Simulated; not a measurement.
The same path of C2H6FGa + ClH (12 atoms, charge 0, multiplicity 1) was run twice with different band settings. Lost on the way: H5–Cl6. Made: F2–H5.

Theory: RKS B3LYP-D4/def2-SVP.

Relaxed end points:

```xyz
12
Properties=species:S:1:pos:R:3
Ga 0.213 0.178 0.024
F 1.670 -0.289 1.054
C 0.524 -0.233 -1.869
C -1.064 1.212 1.094
H 0.952 -1.699 1.352
Cl -0.127 -2.458 1.115
H 0.443 0.674 -2.489
H 1.524 -0.671 -2.001
H -0.229 -0.957 -2.219
H -1.310 0.651 2.009
H -0.604 2.169 1.389
H -1.991 1.422 0.540
```

```xyz
12
Properties=species:S:1:pos:R:3
Ga -0.176 -0.179 -0.006
F 1.729 -0.506 1.186
C 0.504 -0.254 -1.847
C -1.079 1.165 1.104
H 1.333 -1.361 1.376
Cl -0.437 -2.284 0.849
H 0.507 0.736 -2.327
H 1.531 -0.651 -1.841
H -0.122 -0.938 -2.441
H -1.102 0.839 2.154
H -0.571 2.139 1.036
H -2.117 1.294 0.758
```

Common settings: spring 5.0 eV/Å²; optimiser quadratic models (default); start path through a guess of the saddle point; force threshold 0.05 eV/Å; iteration limit 60; end points relaxed.

| run | movable images | climbing image |
| --- | --- | --- |
| 1 | 5 | yes |
| 2 | 2 | no |

(1) What does each run give, and how far can it be trusted?

Answers

(1) Run 1: converged after 8 iterations, highest image 0.016 eV above the first end. A vibrational analysis at the climbing image gives one clearly imaginary mode, 189i cm⁻¹: a first-order saddle point.
Run 2: converged after 9 iterations, highest image 0.000 eV above the first end. The highest image is an end point: on this band no image between the ends rises above it. So few images can step over the top or miss a turn of the path.
The orbitals stay closed-shell, which can raise the energy where a bond breaks towards radicals; this wasn't checked here.

Wall-clock times: B3LYP-D4/def2-SVP relaxation (2 runs, 12 atoms), 34 to 43 s each; B3LYP-D4/def2-SVP path search (2 runs, 12 atoms), 86 s to 3.1 min each; B3LYP-D4/def2-SVP vibrational analysis, 3.3 min. They ran on 4 threads of Arm Neoverse N1. Launch command: `dft run input.yaml --threads 4 --pin off --max-ram 5120MiB --backend cpu --events-out ev --progress --plain --runs-dir out`. This isn't a like-for-like benchmark. The hosts were shared, and the program was a development build.
